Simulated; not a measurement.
# Reading a saddle point

A first-order saddle point of C₃H₁₈N₂Si₃, closed shell, PBE0-D4/def2-TZVP, with one imaginary mode of 953i cm⁻¹:

```xyz
26
angstrom
Si -0.2324 -0.2331 0.2310
C -0.8066 -1.9548 1.8350
C -0.4529 0.9100 1.6979
C -1.6407 -0.9595 -0.7642
N 0.5119 0.9223 -0.9652
Si -0.1532 1.3116 -2.5052
Si 1.8862 1.8541 -0.5003
H 0.5306 -1.9380 0.9711
N 1.2503 -1.3872 0.2782
H -1.8443 -1.6117 1.8697
H -0.8731 -3.0393 1.6536
H -0.4026 -1.8261 2.8474
H -1.3765 0.6749 2.2273
H 0.3609 0.7767 2.4159
H -0.4707 1.9590 1.3924
H -2.5718 -0.8177 -0.2115
H -1.5047 -2.0382 -0.8692
H -1.7758 -0.5347 -1.7607
H -1.5590 1.7984 -2.4312
H -0.1347 0.1616 -3.4545
H 0.6755 2.4036 -3.0931
H 1.5728 3.2758 -0.1852
H 2.4768 1.2519 0.7334
H 2.9468 1.8443 -1.5455
H 1.5183 -1.7915 -0.6121
H 2.0686 -1.0127 0.7449
```

Computed with an electronic-structure code (basis: def2-TZVPP and def2-QZVPP); correlated methods freeze the cores. Extrapolation: Hartree–Fock as exp(−7.88 √X), correlation as X^−2.97.

(1) Which contacts change along the imaginary mode, and what lies on either side? (A judgement: the text doesn't fix the answer.)

(2) Which side is lower, and how far does the saddle lie above each? (Judge from chemistry; the value comes from the calculation.)

The T1 diagnostic stays at or below 0.011.

Answers

(1) Computed: The step is C₃H₁₅NSi₃ (C[Si](C)(C)N([SiH3])[SiH3]) + NH₃ → C₂H₁₄N₂Si₃ (C[Si](C)(N)N([SiH3])[SiH3]) + CH₄, with the molecules in contact on both sides. Shortening one way: Si1–N9, C2–H8; lengthening the same way: Si1–C2, H8–N9.
| pair | one side (Å) | saddle (Å) | other side (Å) |
| --- | --- | --- | --- |
| Si1–N9 | 3.79 | 1.88 | 1.72 |
| C2–H8 | 4.01 | 1.59 | 1.09 |
| Si1–C2 | 1.87 | 2.42 | 4.22 |
| H8–N9 | 1.01 | 1.14 | 2.80 |

(2) By the calculation: The side with Si1–N9, C2–H8 short is lower by 0.629 eV; the saddle lies 3.068 eV above it and 2.438 eV above the other (CCSD(T) at an estimated basis limit (MP2 extrapolated from triple and quadruple zeta, plus CCSD(T) − MP2 in triple zeta); electronic energies).

For scale, one of the runs: CCSD(T)/def2-TZVPP, 533 basis functions, launched by `dft run in.yaml --threads 4 --pin off --events-out ev --progress --plain --max-ram 66560MiB --backend cuda --devices 0, --max-vram 37GiB`. Time: 69 s of wall clock on 4 CPU threads of an AMD EPYC 7R13 and a share of one NVIDIA H100; the host was shared. Peak host memory: 2.8 GiB.
